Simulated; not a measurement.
## Nudged elastic band run: FH$_{7}$Si$_{3}$

Input:

```yaml
crystal:
  periodic: [false, false, false]
  atoms:
    - { symbol: Si, position_ang: [0.165895, 0.008221, 0.002245] }
    - { symbol: F, position_ang: [0.312361, -0.127267, 1.653261] }
    - { symbol: H, position_ang: [1.554898, 0.138351, -0.553297] }
    - { symbol: Si, position_ang: [-1.073658, 1.943705, -0.485693] }
    - { symbol: H, position_ang: [-2.473835, 1.80897, 0.033276] }
    - { symbol: H, position_ang: [-0.43273, 3.154543, 0.12299] }
    - { symbol: H, position_ang: [-1.122472, 2.109587, -1.976824] }
    - { symbol: Si, position_ang: [-0.846852, -1.947799, -0.814594] }
    - { symbol: H, position_ang: [-2.219491, -2.101121, -0.230088] }
    - { symbol: H, position_ang: [-0.963549, -1.829526, -2.307589] }
    - { symbol: H, position_ang: [-0.025267, -3.157564, -0.480185] }
basis:
  gaussian: { orbitals: cc-pVDZ }
hamiltonian:
  xc: pbe0
  dispersion: d4
neb:
  order_check: false
  images: 9
  f_tol: 0.05
  max_iterations: 60
  final_atoms:
    - { symbol: Si, position_ang: [0.67990248, 0.05767091, -0.88615263] }
    - { symbol: F, position_ang: [0.70453257, -0.06834752, 1.38270657] }
    - { symbol: H, position_ang: [1.58891035, 0.17133501, 1.554467] }
    - { symbol: Si, position_ang: [-1.06209646, 1.68632974, -0.77103001] }
    - { symbol: H, position_ang: [-2.35853543, 1.25848926, -0.13851943] }
    - { symbol: H, position_ang: [-0.60159248, 2.92608762, -0.05250563] }
    - { symbol: H, position_ang: [-1.3550488, 2.08086656, -2.19500964] }
    - { symbol: Si, position_ang: [-0.8991059, -1.73245868, -0.95803812] }
    - { symbol: H, position_ang: [-1.77893373, -1.73714028, 0.26226792] }
    - { symbol: H, position_ang: [-1.77898008, -1.55192723, -2.16654026] }
    - { symbol: H, position_ang: [-0.26375253, -3.0908054, -1.06814377] }
  initial_path:
    images:
      - { positions_ang: [[0.165895, 0.008221, 0.002245], [0.312361, -0.127267, 1.653261], [1.554898, 0.138351, -0.553297], [-1.073658, 1.943705, -0.485693], [-2.473835, 1.80897, 0.033276], [-0.43273, 3.154543, 0.12299], [-1.122472, 2.109587, -1.976824], [-0.846852, -1.947799, -0.814594], [-2.219491, -2.101121, -0.230088], [-0.963549, -1.829526, -2.307589], [-0.025267, -3.157564, -0.480185]] }
      - { positions_ang: [[0.13351956, 0.00676438, 0.0006484], [0.45322869, -0.10193438, 1.61664282], [1.56913611, 0.11193428, -0.37318643], [-1.07003643, 1.91714307, -0.53430433], [-2.4673778, 1.74175009, -0.1812206], [-0.55150088, 3.09145705, 0.15987043], [-0.97736199, 2.15040656, -1.9676188], [-0.88559941, -1.9206485, -0.80023516], [-2.11263393, -2.17932907, -0.10870248], [-1.18097944, -1.7491019, -2.19091841], [-0.03509449, -3.06834157, -0.65747344]] }
      - { positions_ang: [[0.10114413, 0.00530776, -0.0009482], [0.59409637, -0.07660176, 1.58002465], [1.58337421, 0.08551755, -0.19307586], [-1.06641486, 1.89058114, -0.58291567], [-2.46092059, 1.67453018, -0.39571721], [-0.67027177, 3.02837111, 0.19675086], [-0.83225198, 2.19122612, -1.95841359], [-0.92434681, -1.893498, -0.78587633], [-2.00577685, -2.25753714, 0.01268303], [-1.39840987, -1.66867781, -2.07424781], [-0.04492197, -2.97911915, -0.83476188]] }
      - { positions_ang: [[0.06876869, 0.00385115, -0.0025448], [0.73496406, -0.05126914, 1.54340647], [1.59761232, 0.05910083, -0.01296528], [-1.06279329, 1.86401921, -0.631527], [-2.45446339, 1.60731027, -0.61021381], [-0.78904265, 2.96528516, 0.2336313], [-0.68714197, 2.23204569, -1.94920839], [-0.96309422, -1.86634751, -0.77151749], [-1.89891978, -2.33574522, 0.13406855], [-1.61584031, -1.58825371, -1.95757722], [-0.05474946, -2.88989672, -1.01205032]] }
      - { positions_ang: [[0.03639325, 0.00239453, -0.0041414], [0.87583174, -0.02593652, 1.5067883], [1.61185043, 0.0326841, 0.16714529], [-1.05917172, 1.83745729, -0.68013834], [-2.44800618, 1.54009036, -0.82471041], [-0.90781354, 2.90219921, 0.27051173], [-0.54203196, 2.27286525, -1.94000318], [-1.00184163, -1.83919701, -0.75715866], [-1.7920627, -2.41395329, 0.25545407], [-1.83327075, -1.50782962, -1.84090663], [-0.06457695, -2.8006743, -1.18933876]] }
      - { positions_ang: [[0.00401781, 0.00093791, -0.005738], [1.01669943, -0.0006039, 1.47017012], [1.62608854, 0.00626738, 0.34725586], [-1.05555014, 1.81089536, -0.72874967], [-2.44154898, 1.47287044, -1.03920702], [-1.02658442, 2.83911327, 0.30739216], [-0.39692195, 2.31368481, -1.93079798], [-1.04058904, -1.81204651, -0.74279982], [-1.68520563, -2.49216136, 0.37683958], [-2.05070118, -1.42740552, -1.72423604], [-0.07440444, -2.71145187, -1.3666272]] }
      - { positions_ang: [[0.13919475, 0.01228451, -0.18182092], [0.95426605, -0.01415262, 1.45267741], [1.6186529, 0.03928091, 0.58869809], [-1.05685941, 1.78598223, -0.73720574], [-2.42494627, 1.42999421, -0.8590695], [-0.94158603, 2.85650814, 0.2354126], [-0.58854732, 2.26712116, -1.98364031], [-1.01229241, -1.79612894, -0.78584748], [-1.70395125, -2.34115715, 0.35392525], [-1.99635696, -1.45230987, -1.81269688], [-0.11227405, -2.78732258, -1.30693051]] }
      - { positions_ang: [[0.27437168, 0.02363111, -0.35790385], [0.89183268, -0.02770135, 1.4351847], [1.61121726, 0.07229443, 0.83014032], [-1.05816867, 1.76106911, -0.74566181], [-2.40834356, 1.38711797, -0.67893198], [-0.85658764, 2.87390301, 0.16343304], [-0.78017269, 2.22055751, -2.03648264], [-0.98399578, -1.78021138, -0.82889514], [-1.72269687, -2.19015293, 0.33101092], [-1.94201274, -1.47721421, -1.90115773], [-0.15014367, -2.86319328, -1.24723383]] }
      - { positions_ang: [[0.40954861, 0.03497771, -0.53398678], [0.82939931, -0.04125007, 1.41769199], [1.60378163, 0.10530796, 1.07158254], [-1.05947794, 1.73615599, -0.75411788], [-2.39174085, 1.34424173, -0.49879446], [-0.77158925, 2.89129788, 0.09145348], [-0.97179806, 2.17399386, -2.08932497], [-0.95569915, -1.76429381, -0.8719428], [-1.74144249, -2.03914871, 0.30809658], [-1.88766852, -1.50211855, -1.98961857], [-0.18801329, -2.93906399, -1.18753714]] }
      - { positions_ang: [[0.54472554, 0.04632431, -0.71006971], [0.76696594, -0.05479879, 1.40019928], [1.59634599, 0.13832149, 1.31302477], [-1.0607872, 1.71124287, -0.76257395], [-2.37513814, 1.3013655, -0.31865695], [-0.68659087, 2.90869275, 0.01947392], [-1.16342343, 2.12743021, -2.14216731], [-0.92740252, -1.74837624, -0.91499046], [-1.76018811, -1.88814449, 0.28518225], [-1.8333243, -1.52702289, -2.07807942], [-0.22588291, -3.01493469, -1.12784045]] }
      - { positions_ang: [[0.67990248, 0.05767091, -0.88615263], [0.70453257, -0.06834752, 1.38270657], [1.58891035, 0.17133501, 1.554467], [-1.06209646, 1.68632974, -0.77103001], [-2.35853543, 1.25848926, -0.13851943], [-0.60159248, 2.92608762, -0.05250563], [-1.3550488, 2.08086656, -2.19500964], [-0.8991059, -1.73245868, -0.95803812], [-1.77893373, -1.73714028, 0.26226792], [-1.77898008, -1.55192723, -2.16654026], [-0.26375253, -3.0908054, -1.06814377]] }
```

Run as:

```bash
$ dft run input.yaml --threads 2 --pin off --max-ram 3072MiB --backend cpu --events-out ev --progress --plain --runs-dir out
```

Output, in part (warnings, iteration lines, the closing report on the highest movable image, with atoms numbered from 0):

```
NEB end point (image 0): max|allowed force component| = 2.810e-2 eV/Å (the criterion of neb.relax_end_points is 1.000e-2)
NEB end point (image 10): max|allowed force component| = 1.225e-2 eV/Å (the criterion of neb.relax_end_points is 1.000e-2)
NEB iter   1: max|band force component| = 5.876e0 eV/Å  barrier→ = 4.2657 eV  barrier← = 1.4968 eV  Δτ_max = 0.2000 Å  (266 SCF iters)
NEB iter   2: max|band force component| = 2.207e0 eV/Å  barrier→ = 3.5028 eV  barrier← = 0.7340 eV  Δτ_max = 0.2000 Å  (257 SCF iters)
NEB iter   3: max|band force component| = 2.789e0 eV/Å  barrier→ = 3.2941 eV  barrier← = 0.5253 eV  Δτ_max = 0.1013 Å  (252 SCF iters)
NEB iter   4: max|band force component| = 2.000e0 eV/Å  barrier→ = 3.2197 eV  barrier← = 0.4509 eV  Δτ_max = 0.2000 Å  (244 SCF iters)
NEB iter   5: max|band force component| = 6.167e-1 eV/Å  barrier→ = 3.1850 eV  barrier← = 0.4162 eV  Δτ_max = 0.2000 Å  (240 SCF iters)
NEB iter   6: max|band force component| = 8.651e-1 eV/Å  barrier→ = 2.9805 eV  barrier← = 0.2117 eV  Δτ_max = 0.1012 Å  (240 SCF iters)
NEB iter   7: max|band force component| = 4.973e-1 eV/Å  barrier→ = 2.9496 eV  barrier← = 0.1808 eV  CI = image 7  Δτ_max = 0.1005 Å  (230 SCF iters)
NEB iter   8: max|band force component| = 7.519e-1 eV/Å  barrier→ = 3.0487 eV  barrier← = 0.2798 eV  CI = image 7  Δτ_max = 0.1009 Å  (234 SCF iters)
NEB iter   9: max|band force component| = 8.689e-1 eV/Å  barrier→ = 3.1738 eV  barrier← = 0.4050 eV  CI = image 7  Δτ_max = 0.0501 Å  (234 SCF iters)
NEB iter  10: max|band force component| = 7.082e-1 eV/Å  barrier→ = 3.2080 eV  barrier← = 0.4392 eV  CI = image 7  Δτ_max = 0.1002 Å  (240 SCF iters)
NEB iter  11: max|band force component| = 4.508e-1 eV/Å  barrier→ = 3.2360 eV  barrier← = 0.4671 eV  CI = image 7  Δτ_max = 0.0678 Å  (238 SCF iters)
NEB iter  12: max|band force component| = 2.657e-1 eV/Å  barrier→ = 3.2160 eV  barrier← = 0.4472 eV  CI = image 7  Δτ_max = 0.0728 Å  (232 SCF iters)
NEB iter  13: max|band force component| = 2.021e-1 eV/Å  barrier→ = 3.2101 eV  barrier← = 0.4413 eV  CI = image 7  Δτ_max = 0.0375 Å  (235 SCF iters)
NEB iter  14: max|band force component| = 7.600e-2 eV/Å  barrier→ = 3.2063 eV  barrier← = 0.4374 eV  CI = image 7  Δτ_max = 0.0216 Å  (227 SCF iters)
NEB iter  15: max|band force component| = 8.739e-2 eV/Å  barrier→ = 3.2047 eV  barrier← = 0.4359 eV  CI = image 7  Δτ_max = 0.0108 Å  (203 SCF iters)
NEB iter  16: max|band force component| = 5.281e-2 eV/Å  barrier→ = 3.2043 eV  barrier← = 0.4355 eV  CI = image 7  Δτ_max = 0.0216 Å  (186 SCF iters)
NEB iter  17: max|band force component| = 3.213e-2 eV/Å  barrier→ = 3.2035 eV  barrier← = 0.4346 eV  CI = image 7  Δτ_max = 0.0432 Å  (200 SCF iters)
NEB iter  18: max|band force component| = 4.329e-1 eV/Å  barrier→ = 3.2018 eV  barrier← = 0.4329 eV  CI = image 7  Δτ_max = 0.0863 Å  (28 SCF iters)
NEB iter  19: max|band force component| = 2.945e-1 eV/Å  barrier→ = 3.1994 eV  barrier← = 0.4305 eV  CI = image 7  Δτ_max = 0.1151 Å  (234 SCF iters)
NEB iter  20: max|band force component| = 5.325e-2 eV/Å  barrier→ = 3.1971 eV  barrier← = 0.4282 eV  CI = image 7  Δτ_max = 0.0956 Å  (236 SCF iters)
NEB iter  21: max|band force component| = 5.935e-2 eV/Å  barrier→ = 3.1954 eV  barrier← = 0.4266 eV  CI = image 7  Δτ_max = 0.0478 Å  (244 SCF iters)
NEB iter  22: max|band force component| = 5.905e-2 eV/Å  barrier→ = 3.1949 eV  barrier← = 0.4261 eV  CI = image 7  Δτ_max = 0.0478 Å  (244 SCF iters)
NEB iter  23: max|band force component| = 7.632e-2 eV/Å  barrier→ = 3.1945 eV  barrier← = 0.4257 eV  CI = image 7  Δτ_max = 0.0238 Å  (237 SCF iters)
NEB iter  24: max|band force component| = 6.309e-2 eV/Å  barrier→ = 3.1939 eV  barrier← = 0.4251 eV  CI = image 7  Δτ_max = 0.0238 Å  (214 SCF iters)
NEB iter  25: max|band force component| = 4.052e-2 eV/Å  barrier→ = 3.1937 eV  barrier← = 0.4249 eV  CI = image 7  Δτ_max = 0.0000 Å  (431 SCF iters)
Total energy: -26449.01301097 eV, -971.9833003682 hartree
Atom 0 at     0.415453     0.049953    -0.467425 Å, force     0.000218    -0.003258    -0.001119 eV/Å
Atom 1 at     0.712943    -0.129373     1.499217 Å, force     0.000713     0.003100     0.001313 eV/Å
Atom 2 at     1.585955    -0.001375     0.708799 Å, force    -0.002530    -0.000945    -0.001730 eV/Å
Atom 3 at    -1.082775     1.869179    -0.617953 Å, force     0.000053    -0.000135     0.001207 eV/Å
Atom 4 at    -2.403598     1.574556     0.031300 Å, force     0.000518     0.000166     0.001724 eV/Å
Atom 5 at    -0.496170     3.104662    -0.004692 Å, force     0.000515     0.000640    -0.000472 eV/Å
Atom 6 at    -1.311877     2.119709    -2.081541 Å, force    -0.000967    -0.001088     0.000982 eV/Å
Atom 7 at    -0.912638    -1.845952    -0.935719 Å, force     0.000244     0.000615    -0.000027 eV/Å
Atom 8 at    -2.098687    -1.893712    -0.017017 Å, force    -0.000689     0.000882    -0.001615 eV/Å
Atom 9 at    -1.400203    -1.728577    -2.351563 Å, force     0.001845     0.000001    -0.001480 eV/Å
Atom 10 at    -0.133102    -3.118972    -0.799905 Å, force     0.000081     0.000021     0.001215 eV/Å
Dipole moment:     0.006698     0.014273    -0.156100 e Å
```

The run converged. The band force fell under the threshold earlier too, but the program's further tests of the path sent the band on. Neighbouring images differ by up to 1.3 eV, so the band resolves the path poorly. A vibrational analysis at the climbing image gives one clearly imaginary mode, 1233i cm⁻¹: a first-order saddle point. The orbitals stay closed-shell, which can raise the energy where a bond breaks towards radicals; this wasn't checked here.

Final band (atoms are numbered from 1 in the order of the input):

```json
{"image": "0", "path coordinate (Å)": "0.00", "energy (eV)": "0.00", "Si1–F2 (Å)": "1.66", "Si1–H3 (Å)": "1.50", "F2–H3 (Å)": "2.55"}
{"image": "1", "path coordinate (Å)": "0.32", "energy (eV)": "0.00", "Si1–F2 (Å)": "1.66", "Si1–H3 (Å)": "1.50", "F2–H3 (Å)": "2.54"}
{"image": "2", "path coordinate (Å)": "0.64", "energy (eV)": "0.02", "Si1–F2 (Å)": "1.66", "Si1–H3 (Å)": "1.50", "F2–H3 (Å)": "2.53"}
{"image": "3", "path coordinate (Å)": "0.96", "energy (eV)": "0.09", "Si1–F2 (Å)": "1.66", "Si1–H3 (Å)": "1.50", "F2–H3 (Å)": "2.46"}
{"image": "4", "path coordinate (Å)": "1.28", "energy (eV)": "0.39", "Si1–F2 (Å)": "1.67", "Si1–H3 (Å)": "1.49", "F2–H3 (Å)": "2.22"}
{"image": "5", "path coordinate (Å)": "1.60", "energy (eV)": "1.21", "Si1–F2 (Å)": "1.71", "Si1–H3 (Å)": "1.49", "F2–H3 (Å)": "1.87"}
{"image": "6", "path coordinate (Å)": "1.92", "energy (eV)": "2.50", "Si1–F2 (Å)": "1.84", "Si1–H3 (Å)": "1.53", "F2–H3 (Å)": "1.52"}
{"image": "7", "path coordinate (Å)": "2.24", "energy (eV)": "3.19", "Si1–F2 (Å)": "2.00", "Si1–H3 (Å)": "1.66", "F2–H3 (Å)": "1.18"}
{"image": "8", "path coordinate (Å)": "2.81", "energy (eV)": "2.83", "Si1–F2 (Å)": "2.23", "Si1–H3 (Å)": "2.25", "F2–H3 (Å)": "0.94"}
{"image": "9", "path coordinate (Å)": "3.39", "energy (eV)": "2.77", "Si1–F2 (Å)": "2.27", "Si1–H3 (Å)": "2.61", "F2–H3 (Å)": "0.93"}
{"image": "10", "path coordinate (Å)": "3.97", "energy (eV)": "2.77", "Si1–F2 (Å)": "2.27", "Si1–H3 (Å)": "2.61", "F2–H3 (Å)": "0.93"}
```

The run took 8.1 min on 2 threads of Arm Neoverse V2, on a shared host, peak memory 0.25 GiB.
